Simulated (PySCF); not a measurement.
C2H9ClN2Si (SMILES CC[Si](N)(N)Cl), singlet, geometry from GFN2-xTB. Base run: CASSCF(6,6)/STO-3G (PySCF).

Here is a job for PySCF.
```python
from pyscf import gto, scf, mcscf
import numpy

mol = gto.M(
    atom='''
C     1.675828   -1.477372   -1.141775
C     0.883215   -0.212280   -1.453401
Si   -0.403562    0.211305   -0.122761
N    -1.506754   -1.094898    0.068353
N    -1.180224    1.676187   -0.615761
Cl    0.479653    0.371225    1.711035
H     1.007486   -2.328386   -1.038547
H     2.225095   -1.363895   -0.210197
H     2.389460   -1.692301   -1.935636
H     0.377263   -0.334355   -2.410883
H     1.578680    0.619088   -1.577156
H    -2.092837   -1.358513   -0.704907
H    -1.989340   -1.223142    0.942080
H    -0.624147    2.429736   -0.985455
H    -1.921314    2.051557   -0.045338
''',
    basis='sto-3g',
    charge=0,
    spin=0,
    verbose=4,
)

mf = scf.RHF(mol)
mf.kernel()
mc = mcscf.CASSCF(mf, 6, 6)
mc.fix_spin_(ss=0.0)
mc.kernel()
occ = numpy.linalg.eigvalsh(mc.fcisolver.make_rdm1(mc.ci, mc.ncas, mc.nelecas))[::-1]
ss = mc.fcisolver.spin_square(mc.ci, mc.ncas, mc.nelecas)[0]
print('natural occupations', occ.round(4), ' <S^2>', round(ss, 4))
```

Variants of this job, named by their change:

| change | ΔE vs base (mEh) | natural occupations | <S^2> of the state | core-seconds (rough) | outcome |
|---|---|---|---|---|---|
| base | 0.000 | 1.99 1.99 1.98 0.02 0.01 0.01 | 0.00 | 6 | converged |
| solver = newton | 0.000 | 1.99 1.99 1.98 0.02 0.01 0.01 | 0.00 | 4 | converged |
| active space = 10 electrons, 8 orbitals | -3.104 | 2.00 2.00 1.99 1.98 1.98 0.02 0.02 0.01 | 0.00 | 10 | converged |
| orbitals = fixed (CASCI); correction = SC-NEVPT2 | ___ | 2.00 2.00 2.00 0.00 0.00 0.00 | 0.00 | 1 | converged |
| active space = 2 electrons, 4 orbitals | ___ | ___ | 0.00 | 5 | converged |
| correction = SC-NEVPT2 | -204.4 | 1.99 1.99 1.98 0.02 0.01 0.01 | 0.00 | 9 | converged |
| conv_tol = 1e-5 | 0.000 | 1.99 1.99 1.98 0.02 0.01 0.01 | 0.00 | 5 | converged |
| orbitals = fixed (CASCI) | ___ | 2.00 2.00 2.00 0.00 0.00 0.00 | 0.00 | 0.8 | converged |
| start = MP2 natural orbitals | -9.763 | 1.99 1.98 1.98 0.02 0.02 0.01 | 0.00 | 7 | converged |
| fix_spin_ = off | 0.000 | 1.99 1.99 1.98 0.02 0.01 0.01 | 0.00 | 8 | converged |
| active space = 10 electrons, 9 orbitals | - | - | - | - | not converged |

Problem. What belongs in the gaps?

Solution. 
- orbitals = fixed (CASCI); correction = SC-NEVPT2, ΔE vs base (mEh): -199.2
- active space = 2 electrons, 4 orbitals, ΔE vs base (mEh): 20.902
- active space = 2 electrons, 4 orbitals, natural occupations: 1.98 0.01 0.00 0.00
- orbitals = fixed (CASCI), ΔE vs base (mEh): 29.231

Active orbitals are taken around the Fermi level unless the row says otherwise; CASSCF can end in different local minima, and two programs can end on different orbitals. State-averaged rows give the lowest state.
